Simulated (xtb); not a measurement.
The xtb input:
```
$ xtb mol.xyz --gfn 2 --uhf 1 --hess --json

# file mol.xyz
2

C     -0.00000000    -0.00000000    -0.61154905
N      0.00000000     0.00000000     0.52418490
```

Task: Estimate the dipole moment that GFN2-xTB (xtb) returns for this input.

Result: 0.60 D

Task: Estimate the harmonic frequencies (imaginary ones negative) that GFN2-xTB returns for this input.

Result: 2371 cm⁻¹

Task: What partial charges in atom order does GFN2-xTB give?

Result: C1 0.04, N2 -0.04
